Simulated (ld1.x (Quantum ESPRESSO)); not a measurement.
# Pseudopotential generation for Sb: ultrasoft, PBE, fully relativistic.

ld1.x (Quantum ESPRESSO) 7.5 was run on this input:

```
&input
   title='Sb', zed=51., rel=2, dft='PBE', iswitch=3,
   config='[Kr] 4d10 5s2 5p3', rel_dist='average',
   nld=5, rlderiv=2.45, eminld=-4.0, emaxld=5.0, deld=0.02
 /
 &inputp
   pseudotype=3, tm=.true., lloc=-1, rcloc=2.05,
   nlcc=.false.,
   which_augfun='PSQ', rmatch_augfun=0.75,
   file_pseudopw='Sb.UPF', file_wfcaegen='ae.wfc', file_wfcncgen='nc.wfc', file_beta='beta', file_chi='chi', file_wfcusgen='us.wfc'
 /
6
5S  1  0   2.00   0.00  2.05  2.25  0.0
5S  1  0   0.00  -0.20  2.05  2.25  0.0
5P  2  1   3.00   0.00  1.40  1.80  0.0
5P  2  1   0.00   3.75  1.40  1.80  0.0
4D  3  2  10.00   0.00  0.90  1.10  0.0
4D  3  2   0.00   0.20  0.90  1.10  0.0
 &test
   configts(1)='4d10 5s2 5p3'
 /
```

Command:

```bash
ld1.x < Sb.in > Sb.out
```

Output (shortened: banner, matrices, multipoles, cross overlaps and the repeated all-electron block are left out):

```
[... start of the log left out ...]
      Generating local potential from pseudized AE potential:
      Matching radius rcloc =   2.0500

      Local pseudo, rcloc= 2.051 Estimated cut-off energy=     5.88 Ry

     Fully relativistic calculation: |psi|^2

     Wfc 5S LC norm =  0.99991484 SC norm =  0.00008240 missing  0.00000277

     Wfc 5P LC norm =  0.99994811 SC norm =  0.00005165 missing  0.00000024

     Wfc 5P LC norm =  0.99995309 SC norm =  0.00004153 missing  0.00000537

     Wfc 4D LC norm =  0.99963716 SC norm =  0.00036281 missing  0.00000002

     Wfc 4D LC norm =  0.99964510 SC norm =  0.00035470 missing  0.00000020
      Wfc-us  5S rcutus= 2.266  Estimated cut-off energy=     9.25 Ry
      Wfc-us  5S rcutus= 2.266  Estimated cut-off energy=    10.89 Ry
      Wfc-us  5P rcutus= 1.810  Estimated cut-off energy=    21.61 Ry
      Wfc-us  5P rcutus= 1.810  Estimated cut-off energy=    21.34 Ry
      Wfc-us  5P rcutus= 1.810  Estimated cut-off energy=    28.15 Ry
      Wfc-us  5P rcutus= 1.810  Estimated cut-off energy=    27.32 Ry
      Wfc-us  4D rcutus= 1.098  Estimated cut-off energy=    95.46 Ry
      Wfc-us  4D rcutus= 1.098  Estimated cut-off energy=    95.31 Ry
      Wfc-us  4D rcutus= 1.098  Estimated cut-off energy=   105.66 Ry
      Wfc-us  4D rcutus= 1.098  Estimated cut-off energy=   104.74 Ry

     Q pseudized with Bessel functions
     Expected ecutrho=     928.2694 due to l1=  2   l2=  2

 %%%%%%%%%%%%%%%%%%%%%%%%%%%%%%%%%%%%%%%%%%%%%%%%%%%%%%%%%%%%%%%%%%%%%%%%%%%%%%
     Error in routine chargeps (1):
     negative rho
 %%%%%%%%%%%%%%%%%%%%%%%%%%%%%%%%%%%%%%%%%%%%%%%%%%%%%%%%%%%%%%%%%%%%%%%%%%%%%%

     stopping ...
```

The run stopped because the spherical valence density built from the smooth waves and the augmentation charge turned negative at some radius.

The run took about 0.18 s on one core of a shared server CPU.
